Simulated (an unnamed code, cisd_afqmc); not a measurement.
Species: AlOFH4, charge 0, singlet. AlOFH4 (SMILES O.[F][AlH2]).
B3LYP-D3(BJ)/def2-TZVP minimum from the unnamed code:
```xyz
7

Al     0.4722    -0.5475    -0.0575
H      1.0658    -0.9175     1.3659
H      1.2980    -0.7168    -1.3894
F     -1.2001    -0.6898    -0.2213
O      0.2973     1.4448     0.1999
H     -0.6458     1.6418     0.0902
H      0.5654     1.7594     1.0733
```

Total energies in cc-pV(D+d)Z, 20 correlated electrons, 7 frozen orbitals. Radicals and triplets start from unrestricted determinants; spin-orbit coupling is neglected. Correlated methods leave the cores frozen. No relativity. The Monte Carlo rows (phaseless AFQMC, CISD trial, step 0.005/hartree) carry one-sigma bars that omit the constraint's bias. Outlying blocks are dropped, and bars are widened where a walk drifts. Over all cases where full CI ran beside it in this data, AFQMC minus full CI had a median of +0.1 mEh and passed +0.4 mEh in a tenth of the cases.

The bar of a AFQMC/CISD walk is widened from 0.39 to 1.07 mEh, since its halves differ by 2.13 mEh.

| method | program | energy (Eh) | minus CCSDT(Q) (mEh) |
|---|---|---|---|
| HF | unnamed code | -418.65254 | 499.47 |
| MP2 | unnamed code | -419.11791 | 34.09 |
| CCSD | unnamed code | -419.14312 | 8.88 |
| CCSD(T) | unnamed code | -419.15048 | 1.53 |
| CCSDT(Q) | unnamed code | -419.15201 | 0.00 |
| AFQMC/CISD | cisd_afqmc | -419.1515 ± 0.0011 | 0.5 ± 1.1 |

Rough core times of the unnamed code's runs on a shared machine: CCSD(T) under 20 s, CCSDT(Q) 9 min.
